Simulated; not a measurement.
Computed with an electronic-structure code on PBE0-D4/def2-TZVP structures; ΔE is electronic, products minus reactants. CBS: MP2 limit from def2 TZ/QZ plus the TZ coupled-cluster correction, frozen cores. This one scheme is used for every species. DFT in def2-TZVPP. Each species was taken in one conformer, which may not be the lowest.

`OBBS` + `CBCF` → `FBS` + `CBCBO`  (redistribution)

```json
{"species": "`OBBS`", "PBE energy (Eh)": "-525.29240"}
{"species": "`CBCF`", "PBE energy (Eh)": "-204.32611"}
{"species": "`FBS`", "PBE energy (Eh)": "-523.92062"}
{"species": "`CBCBO`", "PBE energy (Eh)": "-205.79380"}
```

(1) Work out ΔE.

Largest T1 diagnostic among the species: 0.016.

## Answers

(1) ΔE = (-523.92062) + (-205.79380) − (-525.29240) − (-204.32611) = -0.09591 Eh = -2.61 eV. CCSD(T)/CBS gives -2.76 eV.

In def2-TZVPP, CCSD(T) changes the Hartree–Fock value by −0.08 eV (the triples alone add −0.02 eV) and MP2 changes it by −0.23 eV. From PBE to PBE0 (25 % exact exchange), in def2-TZVPP and without D4, ΔE moves by −0.05 eV.

Wall-clock times of runs on species here: PBE0-D4/def2-TZVP vibrational analysis (3 runs), 15 to 92 s each. They ran on 2 threads of Arm Neoverse V2 or Intel Xeon Platinum 8559C (where recorded). Some shared hosts; development build.
